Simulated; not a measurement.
The numbers below are computed, except where a source is named.
Task: Species: neutral uranium. Configuration: [Rn] 5f4 6d1 7s1 (not the ground configuration). Code: a radial shooting solver on a logarithmic mesh with Libxc functionals. Model: scalar-relativistic Kohn-Sham, r2SCAN, spin-unpolarised, spherical densities, finite nucleus; meta-GGA in the generalised Kohn-Sham scheme; Fermi nuclear charge, rms radius 5.8571 fm. Some entries of the table are withheld. Estimate them.

orbital,occ.,eigenvalue (eV),<r> (bohr)
1s,2,-116047.1,0.01366
2s,2,-21732.49,0.05732
2p,6,-18064.06,0.05340
3s,2,-5499.045,(1)
3p,6,-4476.796,0.1520
3d,10,-3584.994,0.1384
4s,2,(2),0.3202
4p,6,(3),0.3445
4d,10,-731.7208,0.3578
4f,14,-371.9045,0.3547
5s,2,-310.3223,0.6693
5p,6,-207.1096,0.7526
5d,10,-96.9651,0.8856
6s,2,-45.9860,1.494
6p,6,-21.6920,1.853
7s,1,-3.4927,4.399
6d,1,-1.2550,3.838
5f,4,-0.1654,1.726

Result: 
(1) 3s <r> (bohr): 0.1478
(2) 4s eigenvalue (eV): -1406.913
(3) 4p eigenvalue (eV): -1071.731

Time and hardware: the run behind this took 0.36 s of wall time on one thread (processor not recorded).
